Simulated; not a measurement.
Input (RI-MP2/def2-QZVPPD):
A basis named .json is the Basis Set Exchange file of that set.

Input:
```yaml
crystal:
  periodic: [false, false, false]
  atoms:
    - {symbol: Zr, position_ang: [0.07446506, -0.07236813, -0.20282973]}
    - {symbol: O, position_ang: [-1.49230211, -1.09595981, 0.28799239]}
    - {symbol: F, position_ang: [-0.41547649, 1.70427544, -0.38944681]}
    - {symbol: F, position_ang: [1.41101142, -0.40845280, 1.03491903]}
basis:
  gaussian:
    orbitals: def2-QZVPPD.json
    fitting: {mean_field: def2-universal-jkfit, correlation: def2-QZVPPD-RIFIT.json}
total_charge: 1
magnetization: {spin_polarized: true, initial_magnetization: 1}
correlation: {method: mp2, electrons: outside_noble_gas}
```

Output:

```
Functional definition: HF
integrals: 0.36 GiB planned
486 factors; integrals over basis functions are off by at most 1.5e0 eV
mean field: 0.82 GiB planned
mean field evaluation 1: about -8704.4442 eV, gradient 5.9e1 eV
mean field evaluation 2: about -8706.6755 eV, gradient 5.6e1 eV
mean field evaluation 4: about -8715.4286 eV, gradient 1.0e0 eV
mean field evaluation 8: about -8715.4404 eV, gradient 2.8e-6 eV
mean field evaluation 16: about -8714.5055 eV, gradient 3.2e0 eV
mean field evaluation 32: about -8715.4363 eV, gradient 8.2e-2 eV
mean field evaluation 64: about -8715.2163 eV, gradient 2.6e-1 eV
mean field -8715.44043735 eV, -320.2865285349 hartree, gradient 2.8e-6 eV, S^2 0.763145; 10 other end points of the search recorded, 0 dependent functions left out
7 core orbitals not correlated
723 factors; their error is unknown
reference -8715.44043735 eV, -320.2865285349 hartree; 12, 11 occupied and 260, 261 virtual orbitals, 723 factors
second order -23.55568513 eV of doubles, -0.00000000 eV of singles
Total energy: -8738.99612248 eV, -321.1521839969 hartree
```

The spin state was set by rule; other spins were not relaxed.
